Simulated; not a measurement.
`C=C(O)B([SiH3])Cl` + `CBSCF` → `CBB([SiH3])Cl` + `C=C(O)SCF`  (formal exchange of groups at a B–C bond)

Calculated with an electronic-structure code (gas phase, PBE0-D4/def2-TZVP geometries, no zero-point term in ΔE). CCSD(T)/CBS adds triple-zeta CCSD(T) − MP2 to the extrapolated MP2 energy (def2 sets, frozen cores). DFT in def2-TZVPP. B3LYP here is the variant with VWN-RPA as its local correlation; programs differ in this. Each species was taken in one conformer, which may not be the lowest.

`C=C(O)B([SiH3])Cl`:

Cartesian coordinates in Å:
```
C -1.185 -1.340 1.300
C -0.493 -0.744 0.322
O -0.278 -1.311 -0.900
B 0.152 0.666 0.447
Si 1.170 1.480 -1.099
Cl -0.010 1.553 1.947
H -1.320 -0.836 2.247
H -1.628 -2.326 1.186
H -0.693 -2.179 -0.938
H 2.312 0.602 -1.473
H 0.275 1.606 -2.283
H 1.697 2.828 -0.755
```

`CBSCF`:

Cartesian coordinates in Å:
```
C 0.178 -2.096 0.196
B 0.323 -0.551 0.073
S -1.119 0.490 0.067
C -0.432 2.144 -0.146
F -0.365 2.489 -1.471
H 0.764 -2.460 1.047
H -0.847 -2.459 0.297
H 0.624 -2.568 -0.688
H 1.392 -0.017 -0.012
H -1.091 2.852 0.360
H 0.573 2.175 0.276
```

`CBB([SiH3])Cl`:

Cartesian coordinates in Å:
```
C -1.610 -0.997 0.904
B -0.407 -1.070 -0.086
B 0.967 -0.158 0.019
Si 1.178 1.630 -0.918
Cl 2.336 -0.700 0.978
H -2.581 -1.104 0.412
H -1.503 -1.898 1.530
H -1.629 -0.140 1.579
H -0.485 -1.851 -1.001
H 0.030 1.954 -1.809
H 2.427 1.640 -1.728
H 1.277 2.696 0.119
```

`C=C(O)SCF`:

```xyz
11

C    -0.648    1.697    1.081
C    -0.320    0.459    0.724
O     0.547   -0.287    1.444
S    -1.061   -0.305   -0.684
C     0.388   -1.015   -1.452
F     0.819   -2.162   -0.800
H    -1.276    2.301    0.444
H    -0.285    2.108    2.014
H     0.513   -1.205    1.152
H     1.214   -0.303   -1.452
H     0.108   -1.288   -2.471
```

CCSD(T)/CBS gives +155.9 kJ/mol.

(1) Another level gave +150.5 kJ/mol. Which?
A. CCSD/def2-TZVPP
B. MP2/def2-TZVPP
C. PBE-D4/def2-TZVPP
D. B3LYP/def2-TZVPP

Largest T1 diagnostic among the species: 0.014.

## Answers

(1) D. B3LYP 150.5, CCSD/def2-TZVPP 157.1, PBE-D4 145.8, MP2/def2-TZVPP 162.6 kJ/mol.

From PBE to PBE0 (25 % exact exchange), in def2-TZVPP and without D4, ΔE moves by +3.7 kJ/mol.

CCSD(T)/CBS has its own doubt, a few kJ/mol and more with outer-core shells, so smaller differences from it don't rank the levels.

Wall-clock times of runs on species here (11 to 12 atoms): PBE-D4/def2-TZVPP single point (4 runs), 1.1 to 3.1 s each; PBE0-D4/def2-TZVPP single point (4 runs), 1.3 to 4.1 s each; PBE0-D4/def2-TZVP relaxation (4 runs), 25 to 40 s each; CCSD(T)/def2-TZVPP single point (4 runs), 46 s to 5.1 min each. They ran on 4 threads of various AMD EPYC, Arm Neoverse and Intel Xeon processors. The hosts were shared, so the times are rough. The program was a development build.
